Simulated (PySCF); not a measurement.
Compound: C6H11O2 (charge -1).
Structure used (GFN2-xTB), in Å, numbered top down from 1:
```xyz
19
C6H11O2 angstrom
C     -2.5268   -0.2477   -0.0220
C     -1.1800   -0.7554    0.4776
C     -0.0198    0.0336   -0.1234
C      1.3175   -0.5906    0.2652
C      2.4827    0.0829   -0.4486
C     -0.0702    1.5327    0.4328
O     -0.2023    2.4174   -0.4234
O      0.0286    1.6416    1.6623
H     -3.3511   -0.7617    0.4758
H     -2.6042    0.8180    0.1764
H     -2.6197   -0.4002   -1.0971
H     -1.1311   -0.6380    1.5636
H     -1.0822   -1.8270    0.2468
H     -0.1150    0.0694   -1.2155
H      1.4373   -0.4675    1.3450
H      1.3225   -1.6685    0.0436
H      2.4119   -0.0682   -1.5254
H      3.4392   -0.3132   -0.1036
H      2.4530    1.1517   -0.2543
```

A PySCF run (density fitting, gas phase, GFN2-xTB geometry) gave HOMO -0.98 eV, LUMO 4.83 eV and E = -385.710 Eh.

Problem. Which of these levels was it?
A. wB97X/def2-SVPD
B. X3LYP/IGLO-II
C. PBE0/pcSseg-1
D. PBE0/MINI
E. BP86/IGLO-II

Solution. B. It is X3LYP/IGLO-II. All candidates on this geometry:

```csv
level and settings,kind,basis functions,SCF cycles,E (Eh),HOMO (eV),LUMO (eV)
"BP86/IGLO-II, start guess huckel, fitting basis def2-qzvpp-jkfit",GGA,242,17,-385.8810,0.31,4.38
"X3LYP/IGLO-II, energy threshold 1e-07 Eh",global hybrid,242,10,-385.7100,-0.98,4.83
PBE0/pcSseg-1,global hybrid,191,14,-385.2882,-1.09,5.20
PBE0/MINI,global hybrid,51,12,-382.3270,0.17,7.86
wB97X/def2-SVPD,range-separated hybrid,254,14,-385.4326,-3.99,5.83
```

The nearest other candidate, by the summed differences of HOMO and LUMO, is PBE0/pcSseg-1: its HOMO differs by -0.11 eV and its LUMO by +0.37 eV. Cycle counts include a coarse-grid stage where the run had one. The HOMO energy is positive at BP86/IGLO-II and PBE0/MINI; such an orbital is held in place by the finite basis.

Cost: 5 timed runs behind this (inputs of 19 atoms) took 7 to 64 s of wall time each (median 41 s), on one thread of Intel Xeon Platinum 8488C (where recorded). Of these: PBE0/MINI indirect spin-spin coupling, 7 s; PBE0/pcSseg-1 NMR shielding, 24 s; BP86/IGLO-II NMR shielding, 57 s. This isn't a like-for-like benchmark. Some hosts were shared with other jobs.
